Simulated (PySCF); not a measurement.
Match the calculated data to a structure.

All candidates are C9H10O2.

* 13C NMR: chemical shifts (computed TMS as zero) by class: 173.4 (1 C), 143.7 (1 C), 139.3 (1 C), 137.5 (1 C), 134.8 (1 C), 133.5 (1 C), 133.1 (1 C), 53.9 (1 C), 24.0 (1 C) ppm [GIAO PBE0/pcSseg-1]
* NMR, other nuclei: isotropic shieldings of nuclei other than C and H, by class: -79 (1 O), 158 (1 O) ppm [GIAO PBE0/pcSseg-1]
* 1H NMR: chemical shifts (computed TMS as zero) by class: 8.48 (1 H), 8.22 (1 H), 7.63 (1 H), 7.61 (1 H), 4.11 (3 H), 2.58 (3 H) ppm [GIAO PBE0/pcSseg-1]
* Rotational structure: rotational constants A, B, C: 2.613, 0.660, 0.531 GHz [GFN2-xTB]
* Dipole: 1.72 D [PBE0/pcSseg-1]

Gas-phase values; electronic properties from PySCF, density fitting. Levels stand in brackets. One conformer (not necessarily the lowest) at the GFN2-xTB geometry, without solvent, vibrations or thermal averaging. Each NMR value is the plain mean over a class of atoms that symmetry, rotation or inversion makes alike.

**Question.** Which candidate is it?
A. `C=CC1=CC(C(=O)OC)=CC1`
B. `COC(=O)c1cccc(C)c1`
C. `O=Cc1ccc(C2CCC2)o1`
D. `CCc1cccc(C=O)c1O`

**Answer.** B. It is `COC(=O)c1cccc(C)c1`. Numbering: `[CH3:1][O:2][C:3](=[O:4])[c:5]1[cH:6][cH:7][cH:8][c:9]([CH3:10])[cH:11]1`. Its formula, C9H10O2, gives 5 degrees of unsaturation: 1 ring and 4 π bonds in the structure found (Kekulé form). 9 carbons fall into 9 classes; from least to most shielded: ester carbonyl carbon [C3] (173.4 ppm), substituted aromatic carbon [C9] (143.7 ppm), aromatic CH carbon [C8] (139.3 ppm), aromatic CH carbon [C11] (137.5 ppm), substituted aromatic carbon [C5] (134.8 ppm), aromatic CH carbon [C7] (133.5 ppm), aromatic CH carbon [C6] (133.1 ppm), methoxy carbon [C1] (53.9 ppm), benzylic-type carbon [C10] (24.0 ppm). Hydrogen classes from least to most shielded: 1 H on an aromatic CH carbon, C11 (8.48 ppm), 1 H on an aromatic CH carbon, C6 (8.22 ppm), 1 H on an aromatic CH carbon, C8 (7.63 ppm), 1 H on an aromatic CH carbon, C7 (7.61 ppm), 3 H on a methoxy carbon, C1 (4.11 ppm), 3 H on a benzylic-type carbon, C10 (2.58 ppm). The other shieldings belong to: -79 ppm, ester carbonyl oxygen [O4]; 158 ppm, ester single-bonded oxygen [O2]. By its constants the optimised geometry is an asymmetric top.

The others, at the same levels:
- `CCc1cccc(C=O)c1O` fails: its computed 13C shifts are 202.3 (1 C), 168.9 (1 C), 142.9 (1 C), 140.3 (1 C), 137.4 (1 C), 123.5 (1 C), 123.4 (1 C), 28.0 (1 C), 18.6 (1 C) ppm, 1H shifts are 12.45 (1 H), 10.03 (1 H), 7.69 (1 H), 7.47 (1 H), 7.17 (1 H), 2.84 (2 H), 1.21 (3 H) ppm and rotational constant A is 1.689 GHz (against 2.613 GHz).
- `C=CC1=CC(C(=O)OC)=CC1` fails: its computed 13C shifts are 170.3 (1 C), 155.2 (1 C), 154.3 (1 C), 146.6 (1 C), 140.6 (1 C), 139.7 (1 C), 118.3 (1 C), 53.6 (1 C), 42.9 (1 C) ppm, 1H shifts are 7.64 (1 H), 6.93 (1 H), 6.92 (1 H), 5.62 (1 H), 5.33 (1 H), 4.03 (3 H), 3.29 (2 H) ppm and rotational constant A is 3.133 GHz (against 2.613 GHz).
- `O=Cc1ccc(C2CCC2)o1` fails: it has 8 carbon classes against 9; its computed 13C shifts are 181.3 (1 C), 171.1 (1 C), 159.6 (1 C), 125.7 (1 C), 116.1 (1 C), 35.7 (1 C), 28.5 (2 C), 17.0 (1 C) ppm, 1H shifts are 9.99 (1 H), 7.56 (1 H), 6.52 (1 H), 3.49 (1 H), 2.59 (2 H), 2.31 (2 H), 2.08 (1 H), 2.00 (1 H) ppm and rotational constant A is 2.821 GHz (against 2.613 GHz).

Each candidate is one conformer, not necessarily the lowest. Dipoles, sizes and rotational constants follow the conformer. The torsions of the flexible species, by atom-mapped SMILES:
- `[CH3:1][O:2][C:3](=[O:4])[c:5]1[cH:6][cH:7][cH:8][c:9]([CH3:10])[cH:11]1`: C1–O2–C3–O4 0°, O2–C3–C5–C6 0°
- `[CH3:1][CH2:2][c:3]1[cH:4][cH:5][cH:6][c:7]([CH:8]=[O:9])[c:10]1[OH:11]`: C1–C2–C3–C4 94°, C6–C7–C8–O9 180°, H–O11–C10–C7 0°
- `[CH2:1]=[CH:2][C:3]1=[CH:4][C:5]([C:6](=[O:7])[O:8][CH3:9])=[CH:10][CH2:11]1`: C1–C2–C3–C4 180°, C4–C5–C6–O7 180°, C5–C6–O8–C9 180°
- `[O:1]=[CH:2][c:3]1[cH:4][cH:5][c:6]([CH:7]2[CH2:8][CH2:9][CH2:10]2)[o:11]1`: O1–C2–C3–C4 0°, C5–C6–C7–C8 129°

Run times: 4 timed runs behind this (PBE0/pcSseg-1 NMR shielding; inputs of 21 atoms) took 46 to 77 s of wall time each, on one thread of Arm Neoverse V1 (where recorded). Some hosts were shared with other jobs.
